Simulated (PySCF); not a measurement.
A PySCF script (with the pyscf-properties extension) for the spin–spin couplings of SMILES c1cn[se]c1, C$_{3}$H$_{3}$NSe, on a GFN2-xTB geometry:

```python
import basis_set_exchange as bse
import numpy as np
from pyscf import gto, dft
from pyscf.data import nist
from pyscf.prop import ssc

atoms = """
C     0.038977   -0.740765   -0.036363
C    -1.111359    0.076538    0.033453
N    -0.953613    1.368073    0.084194
Se    0.770766    1.793804    0.050915
C     1.184715   -0.001611   -0.038713
H     0.002582   -1.814846   -0.082031
H    -2.118719   -0.309581    0.047771
H     2.195710   -0.362199   -0.083791
"""
names = {"C": "pcJ-1", "N": "pcJ-1", "Se": "pcSseg-1", "H": "pcJ-1"}
basis = {el: gto.basis.parse(bse.get_basis(n, elements=[el], fmt="nwchem")) for el, n in names.items()}
mol = gto.M(atom=atoms, basis=basis, charge=0, verbose=0)
mf = dft.RKS(mol, xc="B3LYP")
mf.grids.level = 2
mf.grids.alignment = dft.numint.BLKSIZE   # the property module wants whole blocks of grid points
mf.conv_tol = 1e-9
mf.kernel()

sc = ssc.RKS(mf)
sc.with_fcsd = True   # Fermi contact and spin-dipole together
sc.max_cycle_cphf = 60
g = {"C": 1.4048236, "H": 5.58569468, "N": -0.566378}   # nuclear g factors of 13C, 1H, 15N
sc.nuc_pair = [(i, j) for i in range(mol.natm) for j in range(i + 1, mol.natm)
               if mol.atom_pure_symbol(i) in g and mol.atom_pure_symbol(j) in g]
K = sc.kernel()
unit = nist.HARTREE2J / nist.PLANCK * (0.5 * nist.E_MASS / nist.PROTON_MASS) ** 2
for (i, j), k in zip(sc.nuc_pair, K):
    a, b = mol.atom_pure_symbol(i), mol.atom_pure_symbol(j)
    J = unit * g[a] * g[b] * np.trace(k) / 3
    if abs(J) >= 1:
        print("%s%d %s%d %8.1f Hz" % (a, i, b, j, J))
```

**Question.** Give the expected output.

**Answer.** 
```
C0 C1     58.2 Hz
C0 N2      3.8 Hz
C0 C4     74.9 Hz
C0 H5    177.3 Hz
C0 H6     15.8 Hz
C0 H7      5.4 Hz
C1 N2      3.0 Hz
C1 C4      4.1 Hz
C1 H5      8.3 Hz
C1 H6    188.7 Hz
C1 H7     11.6 Hz
N2 C4     -1.4 Hz
N2 H5     -1.6 Hz
N2 H6    -19.1 Hz
N2 H7      2.2 Hz
C4 H5      8.9 Hz
C4 H6      6.4 Hz
C4 H7    191.7 Hz
H5 H6      2.8 Hz
H5 H7      6.1 Hz
```

These numbers come from an equivalent density-fitted implementation of the same equations, which agrees with the script to about 0.1 Hz, so last digits may differ.

Size and cost of the density-fitted run: 179 basis functions, 28 s wall time on 1 thread of an x86-64 server CPU, shared host.
